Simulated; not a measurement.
Reactions of `CC[N]([AlH2])[SiH3]`.

Isolated molecules relaxed with PBE0-D4/def2-TZVP; ΔE leaves out vibrations. CCSD(T)/CBS is the MP2 limit (def2-TZVPP, def2-QZVPP) plus CCSD(T) − MP2 in def2-TZVPP, frozen cores. This one scheme is used for every species. DFT in def2-TZVPP. For Ga outer-core shells are correlated without core-valence functions, which leaves a few kJ/mol of doubt a bond. Scalar relativity is left out up to krypton. One conformer a species, not always the lowest.

```tsv
reaction	CCSD(T)/CBS(def2) (kcal/mol)
`CC[N]([AlH2])[SiH3]` + `NC(O)=S` → `NC(=S)[O][AlH2]` + `CCN[SiH3]`	?
`CC[N]([AlH2])[SiH3]` → `C[CH]([SiH3])[AlH][NH2]`	?
`CC[N]([AlH2])[SiH3]` + `O[Si](F)(Cl)Cl` → `F[Si](Cl)(Cl)O[SiH3]` + `CC[NH][AlH2]`	-13.9
`CC[N]([AlH2])[SiH3]` → `C[SiH2][N](C)[AlH2]`	-9.2
`CC[N]([AlH2])[SiH3]` + `[CH3][GaH][NH2]` → `[NH2][GaH][AlH2]` + `CCN(C)[SiH3]`	36.0
`CC[N]([AlH2])[SiH3]` + `[SiH3]N[SiH3]` → `[AlH2][N]([SiH3])[SiH3]` + `CCN[SiH3]`	-1.3
`CC[N]([AlH2])[SiH3]` + `O[SiH2]S` → `[AlH2][O][SiH2]S` + `CCN[SiH3]`	-14.5
`CC[N]([AlH2])[SiH3]` + `FB(F)c1ccccc1` → `F[B](F)[AlH2]` + `CCN([SiH3])c1ccccc1`	47.4
`CC[N]([AlH2])[SiH3]` + `C=C(O)S` → `C=C(O)S[SiH3]` + `CC[NH][AlH2]`	?
`CC[N]([AlH2])[SiH3]` + `CS[SiH](O)O` → `O[SiH](O)S[SiH3]` + `CC[N](C)[AlH2]`	1.8
```

Question: Fill in the missing values. (An estimate is asked.)

Answer: the program gave: `CC[N]([AlH2])[SiH3]` + `NC(O)=S` → `NC(=S)[O][AlH2]` + `CCN[SiH3]`: -1.4 kcal/mol; `CC[N]([AlH2])[SiH3]` → `C[CH]([SiH3])[AlH][NH2]`: -4.5 kcal/mol; `CC[N]([AlH2])[SiH3]` + `C=C(O)S` → `C=C(O)S[SiH3]` + `CC[NH][AlH2]`: -2.1 kcal/mol.

Largest T1 diagnostic: 0.017, for `NC(=S)[O][AlH2]`.

Wall times of runs on species here (6 to 23 atoms): PBE0-D4/def2-TZVPP single point (24 runs), 1.9 to 10 s each on 2 to 4 threads, plus one NVIDIA H100 GPU for 2 of the runs; PBE0-D4/def2-TZVP vibrational analysis (19 runs), 54 s to 5.6 min each on 2 to 4 threads, plus one NVIDIA H100 GPU for one of the runs. They ran on various AMD EPYC, Arm Neoverse and Intel Xeon processors (where recorded). Some hosts and some GPUs were shared with other jobs. The program was a development build.
